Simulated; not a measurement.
Coupled-cluster diagnostics for FeS2⁻.

Geometry of the doublet (PBE0-D4/def2-TZVPD):

```xyz
3

Fe   -1.702   -0.257   -0.619
S     1.304   -0.158    1.153
S     0.397    0.415   -0.533
```

Correlated methods freeze 15 core orbitals; core or outer-core shells of Fe are correlated, in sets that lack core-valence functions. Another isomer (doublet) lies 0.34 eV lower at PBE0-D4/def2-TZVPD; other spin states weren't run for this one.

(1) Estimate the CCSD(T) correlation energy, the shares of MP2 and (T), T1 and the reference's ⟨S²⟩ for: charge -1, doublet, own geometry in def2-TZVPPD; and the rough time on 2 threads of AMD EPYC 7571 on a shared host.

Answers

(1) 
```tsv
state	basis	correlation (eV)	MP2 share (%)	(T) share (%)	T1	⟨S²⟩ (pure)	wall time	remarks
charge -1, doublet, own geometry	def2-TZVPPD	-26.616	95.7	4.6	0.045	2.78 (0.75)	7.5 min	flagged by the program, spin-contaminated
```
Customary marks for T1 are 0.02 (closed shells), 0.045 (open shells) and about 0.05 (3d metals). T1 exceeds 0.02 in 1 of 1 rows and 0.045 in 1; the higher it lies, the less the single-reference result can be trusted.
